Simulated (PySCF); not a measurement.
C4H7O (SMILES [CH]1CCOC1), doublet, at a GFN2-xTB geometry, with bond 8-2 at 1.3 times its length.

The PySCF input:
```python
from pyscf import gto, scf, dft

mol = gto.Mole()
mol.atom = '''
    C     0.396151   -1.174350   -0.084888
    C     1.240978   -0.032108    0.326620
    C     0.194192    1.084667    0.468207
    O    -0.887678    0.728507   -0.370763
    C    -0.958897   -0.684026   -0.414391
    H     0.714748   -2.191014   -0.177268
    H     1.789177   -0.209311    1.255893
    H     2.207215    0.293962   -0.674483
    H     0.548553    2.065418    0.148850
    H    -0.148256    1.150240    1.512206
    H    -1.307590   -0.976372   -1.414353
    H    -1.713993   -1.050833    0.310948
'''
mol.basis = '6-31g'
mol.charge = 0
mol.spin = 1
mol.verbose = 4
mol.build()

mf = dft.UKS(mol)
mf.xc = 'b3lyp'
mf.kernel()
```

Task: Predict the <S^2> from B3LYP/6-31G (PySCF).

Result: 0.758

Task: Estimate the number of basis functions that B3LYP/6-31G returns for this input.

Result: 59

Task: What is the computed total energy (B3LYP/6-31G)?

Result: -231.6807 Eh

These values belong to the state on which the SCF converged, which isn't shown to be the lowest.
